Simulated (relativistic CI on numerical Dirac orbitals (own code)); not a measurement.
# Slater and spin-orbit integrals, Cf⁹⁴⁺

Calculated at this level of theory: Dirac-Coulomb-Breit CI, separate exchange-only KLI orbitals for each configuration, model QED (radiative potential, 1s self-energy scaled to tabulated hydrogen-like ionisation energies), unscaled Slater integrals (own radial code, finite nucleus).

Slater integrals F^k, G^k are unscaled and averaged over j, outside the closed core 1s2; ζ comes from projecting the Hamiltonian with its Breit term on Σ l·s of the shell.

- 2s2p: G^1(2s,2p) = 2.2058e+06, ζ(2p) = 3.0503e+07 cm⁻¹; <r>(2s) = 0.0494, <r^2>(2s) = 0.002955, <r>(2p) = 0.04612, <r^2>(2p) = 0.002638 (bohr units).
- 2p²: F^2(2p,2p) = 1.9744e+06, ζ(2p) = 3.0483e+07 cm⁻¹; <r>(2p) = 0.04614, <r^2>(2p) = 0.002641 (bohr units).
- 2p3s: ζ(2p) = 3.0743e+07, G^1(2p,3s) = 232460 cm⁻¹; <r>(2p) = 0.04603, <r^2>(2p) = 0.002629, <r>(3s) = 0.1186, <r^2>(3s) = 0.01624 (bohr units).

Averages of the first 10 configurations, taken without configuration mixing, which lowers the lowest level and can move excited configurations by several eV; other configurations of the list can lie among them:

```tsv
Configuration	Parity	States	Average energy above the lowest level (eV)
2s²	even	1	13.1
2s2p	odd	12	4107.4
2p²	even	15	8295.0
2p3s	odd	12	25998.2
2p3p	even	36	27221.9
2s3s	even	4	21851.9
2s3p	odd	12	23086.8
2s3d	even	20	23932.3
2s4s	even	4	29189.5
2s4p	odd	12	29699.4
```

Cost: the run behind this took 0.38 s of wall time on one thread (processor not recorded).
